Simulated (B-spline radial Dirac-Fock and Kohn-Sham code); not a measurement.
Form factor and incoherent scattering function of Os²⁹⁺

System: the Os²⁹⁺ ion in the configuration [Kr] 4d10 4f1.

The run's input, task.json:

```json
{"items": [{
  "Z": 76,
  "q": 29,
  "cfg": [[1, 0, 2], [2, 0, 2], [2, 1, 6], [3, 0, 2], [3, 1, 6], [3, 2, 10], [4, 0, 2], [4, 1, 6], [4, 2, 10], [4, 3, 1]],
  "A": 192,
  "rrms": 5.4126,
  "do": ["scatter"],
  "s": [0.0, 0.06, 0.08, 0.09, 0.11, 0.14, 0.17, 0.21, 0.25, 0.31, 0.38, 0.46, 0.56, 0.69, 0.84, 1.03, 1.25, 1.53, 1.86, 2.27, 2.78, 3.39, 4.13],
  "pz": [0, 0.1, 0.2, 0.3, 0.4, 0.5, 0.6, 0.8, 1.0, 1.2, 1.4, 1.6, 1.8, 2.0, 2.5, 3.0, 4.0, 5.0, 7.0, 10.0, 15.0, 20.0, 30.0, 40.0, 60.0, 100.0],
  "hv_scatter": [5000, 10000, 20000, 30000, 50000, 200000, 500000, 1000000]
}]}
```

Run with: `python xray_run.py task.json out`

Model: Dirac-Fock orbitals of the configuration average with a finite nucleus. Program: a radial B-spline solver. f₀ is the Fourier transform of the spherical electron density, S the Waller-Hartree incoherent function, and s = sin θ/λ.

```
s (Å⁻¹)      f₀       S
      0  47.000   0.000
   0.06  46.875   0.100
   0.08  46.779   0.177
   0.09  46.721   0.224
   0.11  46.584   0.334
   0.14  46.328   0.537
   0.17  46.015   0.784
   0.21  45.511   1.180
   0.25  44.912   1.644
   0.31  43.851   2.452
   0.38  42.397   3.532
   0.46  40.505   4.894
   0.56  37.901   6.700
   0.69  34.333   9.081
   0.84  30.287  11.728
   1.03  25.727  14.838
   1.25  21.588  18.111
   1.53  18.018  21.805
   1.86  15.388  25.427
   2.27  13.013  28.865
   2.78  10.358  31.986
   3.39   7.755  34.761
   4.13   5.844  37.297
```

f₀ starts at the number of electrons, 47, and has fallen to half at s ≈ 1.15 Å⁻¹. The sum of ⟨r²⟩ over the electrons is 4.703 bohr².

Values without a named source are computed, but for edge energies of neutral atoms, which are taken from tables.
